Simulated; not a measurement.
Reactions of `CC[O][Sb]([SiH3])[N](C)C`.

Isolated molecules relaxed with PBE0-D4/def2-TZVP; ΔE leaves out vibrations. CCSD(T)/CBS adds triple-zeta CCSD(T) − MP2 to the extrapolated MP2 energy (def2 sets, frozen cores). This one scheme is used for every species, atoms too. For atomizations the MP2-based limit and the directly extrapolated one differ by several kJ/mol either way, and by 10 to 25 for some Ge, Se and Sn compounds, so smaller differences from it don't rank the levels. Functionals use def2-TZVPP. No spin–orbit coupling; open shells (•) take unrestricted orbitals. Spin–orbit coupling would lower the free atoms: a little for C, O, Si. def2 core potentials past Kr. Bonds to Sb are less sure, by a few kJ/mol each and by 10 to 20 or more in all where they break to atoms, as the def2 sets lack core-valence functions. Each species was taken in one conformer, which may not be the lowest.

```
                                                                       reaction  CCSD(T)/CBS(def2) (eV)
     `CC[O][Sb]([SiH3])[N](C)C` + HCl → `CC[O][Sb]([SiH3])[Cl]` + dimethylamine                       ?
`CC[O][Sb]([SiH3])[N](C)C` + ethanol → `CC[O][Sb]([SiH3])[O]CC` + dimethylamine                   -0.24
                `CC[O][Sb]([SiH3])[N](C)C` → 4 C• + 14 H• + N• + O• + Sb• + Si•                   81.15
                       `CC[O][Sb]([SiH3])[N](C)C` → `CC[O][SbH][SiH3]` + `C=NC`                       ?
    `CC[O][Sb]([SiH3])[N](C)C` + ethane → `C[CH2][Sb]([SiH3])[N](C)C` + ethanol                    0.50
           `CC[O][Sb]([SiH3])[N](C)C` + H₂ → `CC[O][SbH][SiH3]` + dimethylamine                   -0.08
```

(1) Fill in the missing values. (Best estimate.)

Largest T1 diagnostic: 0.014, for `CC[O][Sb]([SiH3])[O]CC`.

Results:

(1) The calculation gave: `CC[O][Sb]([SiH3])[N](C)C` + HCl → `CC[O][Sb]([SiH3])[Cl]` + dimethylamine: -0.84 eV; `CC[O][Sb]([SiH3])[N](C)C` → `CC[O][SbH][SiH3]` + `C=NC`: +1.25 eV.

Wall times of runs on species here (2 to 22 atoms): PBE0-D4/def2-TZVPP single point (11 runs), 0.05 to 3.6 s each on 2 to 4 threads, plus one NVIDIA H100 GPU for 5 of the runs; PBE0-D4/def2-TZVP vibrational analysis (7 runs), 0.15 s to 1.8 min each on 2 threads, plus one NVIDIA H100 GPU for one of the runs. The processor was AMD EPYC 7R13 (where recorded). Some hosts and some GPUs were shared, and the program was a development build.
